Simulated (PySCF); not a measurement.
Input for PySCF:
```python
from pyscf import gto, scf, mp

mol = gto.M(
    atom='''
O     2.36106128    0.44277604    0.25723720
C     1.13365009    0.20047069   -0.01331276
C     0.09077164    1.31333637    0.22839384
C    -1.17819378    1.01003033   -0.54363085
C    -1.77543362   -0.32572408   -0.11187780
C    -0.74431059   -1.42919847   -0.32745964
C     0.52779214   -1.14352997    0.44612814
H    -0.12591387    1.40045300    1.30206483
H     0.55624689    2.23831196   -0.11286847
H    -1.89956956    1.81101126   -0.36035552
H    -0.96186879    0.98739082   -1.61340380
H    -2.67856603   -0.53728156   -0.68634433
H    -2.04820434   -0.28058690    0.94492597
H    -1.15320435   -2.38494651    0.01150188
H    -0.51645648   -1.51665306   -1.39148850
H     1.29184323   -1.89710476    0.25362361
H     0.32154775   -1.11511178    1.52500114
''',
    basis='6-31+g*',
    spin=2,
    verbose=4,
)

mf = scf.UHF(mol)
mf.kernel()

pt = mp.MP2(mf, frozen=7)
pt.kernel()
print('E(MP2) = %.10f' % pt.e_tot)
```

Question: What does this run give for the total energy, SCF-reference dipole moment, SCF-reference Mulliken (on the basis functions themselves) charges in atom order?

Answer: 
* **total energy**: -308.7144 Eh
* **SCF-reference dipole moment**: 1.95 D
* **SCF-reference Mulliken (on the basis functions themselves) charges in atom order**: O1 -0.18, C2 -0.07, C3 -0.34, C4 -0.38, C5 -0.40, C6 -0.38, C7 -0.34, H8 0.22, H9 0.21, H10 0.20, H11 0.21, H12 0.20, H13 0.20, H14 0.20, H15 0.21, H16 0.21, H17 0.22

These values belong to triplet cyclohexanone (`spin=2`), an excited state: the molecule's ground state is a closed-shell singlet. The SCF solution isn't shown to be the lowest triplet.
